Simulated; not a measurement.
Molecule: BiBr, charge 0, multiplicity 3. SMILES: [Br][Bi]
Geometry from a B3LYP-D3(BJ)/def2-TZVP optimisation:
```xyz
2

Bi     0.0000     0.0000    -0.7739
Br     0.0000     0.0000     1.8353
```
Charge 0, spin multiplicity 3.

Parts of the frozen-core correlation energy in def2-SVPD (hartree). Frozen orbitals: 23; correlated occupied orbitals by spin: 7 and 5; virtual: 43 and 45.

```json
[
 {"term": "reference (HF)", "value": "-2785.72293"},
 {"term": "MP2 opposite-spin", "value": "-0.12755"},
 {"term": "MP2 same-spin", "value": "-0.04800"},
 {"term": "CCSD correlation", "value": "-0.19507"},
 {"term": "(T)", "value": "-0.00597"},
 {"term": "T1 diagnostic", "value": "0.015"},
 {"term": "largest doubles amplitude", "value": "0.061"},
 {"term": "<S^2> of the reference", "value": "2.017"}
]
```
